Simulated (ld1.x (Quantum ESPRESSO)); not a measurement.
**Building the RRKJ potential for Zr (LDA (PZ), fully relativistic).**

The input file (ld1.x (Quantum ESPRESSO) 7.5):

```
&input
   title='Zr', zed=40., rel=2, dft='PZ', iswitch=3,
   config='[Kr] 4d2 5s1.5 5p0', rel_dist='average',
   nld=5, rlderiv=2.20, eminld=-6.0, emaxld=5.0, deld=0.02
 /
 &inputp
   pseudotype=2, tm=.false., lloc=-1, rcloc=1.40,
   nlcc=.true., new_core_ps=.true., rcore=0.80,
   file_pseudopw='Zr.UPF', file_wfcaegen='ae.wfc', file_wfcncgen='nc.wfc', file_beta='beta', file_chi='chi'
 /
3
4S  1  0   2.00   0.00  1.35  1.35  0.0
4P  2  1   6.00   0.00  2.00  2.00  0.0
4D  3  2   2.00   0.00  1.95  1.95  0.0
 &test
   configts(1)='4s2 4p6 4d2 5s1.5 5p0'
 /
```

Command:

```bash
ld1.x < Zr.in > Zr.out
```

The program printed (shortened: banner, matrices, multipoles, cross overlaps and the repeated all-electron block are left out):

```
[... start of the log left out ...]

     --------------------- Generating NC pseudopotential ---------------------

      Generating local potential from pseudized AE potential:
      Matching radius rcloc =   1.4000

      Local pseudo, rcloc= 1.400 Estimated cut-off energy=    12.50 Ry

      Computing core charge for nlcc:

       r > 0.81 : true rho core
      Core charge pseudized with two Bessel functions
      Integrated core pseudo-charge :  15.70

     Fully relativistic calculation: |psi|^2

     Wfc 4S LC norm =  0.99976175 SC norm =  0.00023770 missing  0.00000055

     Wfc 4P LC norm =  0.99980516 SC norm =  0.00019445 missing  0.00000039

     Wfc 4P LC norm =  0.99981289 SC norm =  0.00018528 missing  0.00000183

     Wfc 4D LC norm =  0.99991872 SC norm =  0.00008107 missing  0.00000021

     Wfc 4D LC norm =  0.99992028 SC norm =  0.00007113 missing  0.00000859

      Wfc   4S  rcut= 1.365  Estimated cut-off energy=       68.79 Ry
     l=   0 Node at 0.34945536
      This function has    1 nodes for 0 < r <    1.365

 %%%%%%%%%%%%%%%%%%%%%%%%%%%%%%%%%%%%%%%%%%%%%%%%%%%%%%%%%%%%%%%%%%%%%%%%%%%%%%
     Error in routine compute_phi (1):
     phi has nodes before r_c
 %%%%%%%%%%%%%%%%%%%%%%%%%%%%%%%%%%%%%%%%%%%%%%%%%%%%%%%%%%%%%%%%%%%%%%%%%%%%%%

     stopping ...
```

The run stopped because the RRKJ expansion in Bessel functions gave a pseudo-wave with a node inside its radius.

The run took about 0.17 s on one core of a shared server CPU.
